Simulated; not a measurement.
Gas-phase electronic energies from the program, PBE0-D4/def2-TZVP geometries. CCSD(T)/CBS is the MP2 limit (def2-TZVPP, def2-QZVPP) plus CCSD(T) − MP2 in def2-TZVPP, frozen cores. This one scheme is used for every species. DFT in def2-TZVPP. Each species was taken in one conformer, which may not be the lowest.

Reaction (formal exchange of groups at a C–C bond): `CC(=S)C(C)F` + `F[SiH2]Cl` → `CC(=S)[SiH](F)Cl` + `CCF`

(1) Is it downhill or uphill in electronic energy at CCSD(T)/CBS, and by how much? (An estimate is asked.)

(2) What do these levels give: ωB97M-V, r2SCAN, HF/def2-TZVPP, CCSD/def2-TZVPP, CCSD(T)/def2-TZVPP, HF/CBS(def2)? (Best estimate.)

Largest T1 diagnostic among the species: 0.014.

Results:

(1) The calculation gave: Downhill: ΔE = -0.17 eV.

(2) The calculation gave: ωB97M-V -0.17, r2SCAN -0.16, HF/def2-TZVPP -0.13, CCSD/def2-TZVPP -0.16, CCSD(T)/def2-TZVPP -0.16, HF/CBS(def2) -0.13 eV.

Wall times of runs on species here: PBE0-D4/def2-TZVP vibrational analysis (3 runs), 21 s to 8 min each. They ran on 2 to 4 threads of AMD EPYC 7R13 (where recorded). Some shared hosts; development build.
